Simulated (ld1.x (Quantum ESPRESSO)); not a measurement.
Pseudopotential generation for phosphorus: RRKJ, LDA (PZ), scalar-relativistic.

| Property | Result |
| --- | --- |
| Element | phosphorus (P) |
| Generator | ld1.x (Quantum ESPRESSO) 7.5 |
| Type | norm-conserving RRKJ (Kleinman–Bylander form) |
| Functional | LDA (PZ) |
| Relativity | scalar-relativistic |
| Frozen core | [He] |
| Valence charge | 13 |
| Reference configuration | 2s2 2p6 3s2 3p2 (charge +1) |
| Partial waves | 2s (bound): rc 0.60 bohr; 2p (bound): rc 0.55 bohr |
| Local potential | the p channel |
| Core correction | Bessel-smoothed model core inside 0.55 bohr |

Occupied shells without a wave of their own: 3p, 3s. They enter only through the test configuration that unscreens the potential, and ld1.x also counts them in the model core charge.

All-electron outer shells of the reference configuration (LDA (PZ), scalar-relativistic, ld1.x):

```csv
shell,level (eV),outermost node (bohr),outermost maximum (bohr)
2s,-183.77,0.14,0.42
2p,-135.16,–,0.35
3s,-23.33,0.65,1.54
3p,-14.31,0.64,1.74
```

What the tests gave:

- Ghost test: no extra level below or beside the all-electron valence levels (s, p, d, f tested) (spherical-Bessel basis up to 400 Ry, 20 bohr box)
- Largest excitation error: -1512 meV (all-electron minus pseudo) for 2s2 2p6 3s1 3p0, out of 7 test configurations

ld1.x takes every shell without a wave as core, so the model core holds the 3p, 3s electrons as well and exchange and correlation see them twice. This cancels in the reference configuration, but the file is broken for other ones, and its errors say nothing about a proper core correction.

Generation and tests took about 2.4 s on one core of a shared server CPU.
